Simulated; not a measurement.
The francium ion Fr2+, 85 electrons, occupied as [Hg] 6p5.

Calculated with a radial shooting solver on a logarithmic mesh with Libxc functionals: Dirac Kohn-Sham, PBEsol, spin-unpolarised, spherical densities, point nucleus; open shells fill j = l - 1/2 first.

Energy parts (eV):
total: -661824.95
kinetic: 789655.85
electron-nucleus: -1689433.69
Hartree: 249552.19
exchange-correlation: -11599.30

Orbitals (lengths in bohr, moments of r in powers of bohr; <r^-3> diverges for s and p1/2; r(max) is where P^2 peaks):
orbital	occ.	eigenvalue (eV)	<r^2>	r(max)	<r^-3>	<r^4>
1s1/2	2	-101194.1	0.0003053	0.008942	-	2.621e-07
2s1/2	2	-18506.33	0.004541	0.05274	-	0.00003658
2p1/2	2	-17809.97	0.003165	0.03816	-	0.00002127
2p3/2	4	-14901.26	0.004338	0.04647	28860	0.00003696
3s1/2	2	-4575.720	0.02938	0.1486	-	0.001309
3p1/2	2	-4260.522	0.02655	0.1380	-	0.001123
3p3/2	4	-3600.534	0.03277	0.1546	6986	0.001682
3d3/2	4	-3092.352	0.02478	0.1195	1236	0.001082
3d5/2	6	-2954.848	0.02645	0.1239	980.4	0.001218
4s1/2	2	-1118.442	0.1384	0.3321	-	0.02756
4p1/2	2	-979.1863	0.1392	0.3288	-	0.02854
4p3/2	4	-812.1238	0.1685	0.3618	1781	0.04163
4d3/2	4	-587.7517	0.1711	0.3509	291.0	0.04561
4d5/2	6	-556.6815	0.1808	0.3607	225.1	0.05081
4f5/2	6	-263.2619	0.1839	0.3120	52.91	0.06266
4f7/2	8	-255.6417	0.1892	0.3164	49.85	0.06620
5s1/2	2	-236.6590	0.6297	0.7047	-	0.5615
5p1/2	2	-185.5317	0.6998	0.7309	-	0.7084
5p3/2	4	-149.6292	0.8542	0.8044	379.8	1.059
5d3/2	4	-76.0313	1.177	0.8933	47.65	2.164
5d5/2	6	-71.0452	1.254	0.9194	36.23	2.464
6s1/2	2	-43.5452	3.379	1.573	-	16.53
6p1/2	2	-30.3999	4.417	1.756	-	29.05
6p3/2	3	-25.3372	5.535	1.965	52.25	45.58
7s1/2	0	-11.9587	18.39	3.748	-	477.5
6d3/2	0	-11.2519	12.18	2.757	3.696	234.2
6d5/2	0	-10.8669	12.93	2.848	2.822	263.0
5f5/2	0	-6.8904	10.40	1.737	1.274	252.1
5f7/2	0	-6.7269	11.10	1.819	1.127	283.6

The highest occupied level is 6p3/2 at -25.337 eV. For comparison, the ionisation energy in NIST's Atomic Spectra Database is 34 eV (semi-empirical). In exact Kohn-Sham theory the highest level is minus the ionisation energy, but local and semilocal functionals leave it too shallow, through self-interaction and a potential that decays too fast; potentials with the right tail come closer. The density falls to 0.001 e/bohr^3 at r = 3.96 bohr.

Beside tabulated values, note that spin-unpolarised runs miss the spin-polarisation part of the exchange energy of open shells.

Timing: the run behind this took 0.3 s on one thread (processor not recorded).
